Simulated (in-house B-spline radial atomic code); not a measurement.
# RPA and G0W0 on HSE06: Og VIII (Og7+)

Configuration [Rn] 5f14 6d10 7s1, highest spin, mean-field start HSE06. Computed with a B-spline radial code for spherical atoms: all electrons, scalar-relativistic (spin-free one-electron X2C), finite nucleus, each spin shell either full or empty, empty states to l = 9 with an (l + 1/2)⁻⁴ tail; G0W0 by contour deformation at full frequency.

The configuration is carried over from the isoelectronic series.

Without the two-electron picture change, the correlation of inner shells comes somewhat too large for so heavy an element.

Command:
```bash
python run_gw.py task.json out
```
Settings (radii: box in bohr, nucleus in fm):
```
Z                        118
electrons                111
configuration            [Rn] 5f14 6d10 7s1
hamiltonian              x2c
method                   hse06
lmax                     9
rms_radius               6.13519
spin_polarised           True
box_radius               8.41
intervals                65
```

Run time, properties included: 24 s on 1 thread of Arm Neoverse N1 (shared host).

Energies (hartree):

| term | value |
| --- | --- |
| mean-field total | -54314.90669 |
| Hartree-Fock functional on these orbitals | -54296.75916 |
| direct second order | -12.439 |
| second-order exchange | 2.9889 |
| SOSEX correction | 2.8585 |

What is the RPA correlation energy, and what remains with SOSEX?

RPA gives -11.132 hartree (-2.73 eV per electron); RPA + SOSEX gives -8.2738, and the second-order doubles -9.4499 hartree (no singles). SOSEX takes back 26 % of the RPA value.

Quasi-particle levels (eV):

```tsv
level	occupied	mean field	Σx - vxc	Σc	QP weight	G0W0
7s up	yes	-102.22	-3.94	?	?	?
6d down	yes	-114.97	-6.20	-0.86	0.955	-122.03
6d up	yes	-115.63	-6.56	-0.80	0.906	-123.00
7s down	no	-98.63	7.29	-2.94	0.971	-94.28
```

G0W0 = mean field + (Σx - vxc) + Σc, with Σc (partial-wave tail included) taken at the quasi-particle energy. Only the outer levels were computed. Levels of low weight are left out.

Where does G0W0 put 7s up?

At -108.10 eV, with Σc = -1.95 eV and a quasi-particle weight of 0.970.
